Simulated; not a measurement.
`N=C(O)Cl` and `N=C(O)[SiH2][SeH]` differ in one atom or group.

PBE0-D4/def2-TZVP geometries, multiplicity 1. Each molecule was computed in one conformer, which needn't be the lowest.

Scalar relativity is left out up to krypton. Spin–orbit coupling is left out; it splits and shifts lone-pair levels of the heavy atoms by tenths of an eV.

```csv
property,`N=C(O)Cl`
LUMO energy (B3LYP/def2-TZVPP) / eV,-0.13
size of the dipole moment (ωB97M-V/def2-TZVPP) / D,0.39
HOMO energy (PBE/def2-TZVPP) / eV,-7.03
HOMO–LUMO gap (PBE0/def2-TZVPP) / eV,8.62
LUMO energy (ωB97M-V/def2-TZVPP) / eV,2.29
LUMO energy (PBE0/def2-TZVPP) / eV,0.14
```

Q: Give the same properties after the change, and the shifts. (Best estimate.)

A: The calculation gave: 
```tsv
property	`N=C(O)[SiH2][SeH]`	shift
LUMO energy (B3LYP/def2-TZVPP) / eV	-0.97	-0.84
size of the dipole moment (ωB97M-V/def2-TZVPP) / D	2.12	1.73
HOMO energy (PBE/def2-TZVPP) / eV	-5.95	1.08
HOMO–LUMO gap (PBE0/def2-TZVPP) / eV	6.34	-2.28
LUMO energy (ωB97M-V/def2-TZVPP) / eV	1.24	-1.05
LUMO energy (PBE0/def2-TZVPP) / eV	-0.76	-0.90
```

With PBE0 the HOMO rises by 1.38 eV and the LUMO falls by 0.90 eV, so the gap narrows by about 2.28 eV. PBE moves the HOMO by 1.08 eV and ωB97M-V by 1.49 eV. Dipoles are sizes alone; their direction can turn.

B3LYP here is the variant with VWN-RPA as its local correlation; programs differ in this.

Positive LUMOs are unbound, so they and the gaps depend on the basis.

Wall times of runs on species here (6 to 10 atoms): PBE0-D4/def2-TZVPP single point (2 runs), 2 to 4.3 s each on 2 to 4 threads; B97M-V/def2-TZVPP single point, 6 s on 2 threads; PBE0-D4/def2-TZVP relaxation (2 runs), 20 to 83 s each on 2 to 4 threads; PBE0-D4/def2-TZVP vibrational analysis, 58 s on 2 threads. The processor was Arm Neoverse V1. The hosts were shared with other jobs. The program was a development build.
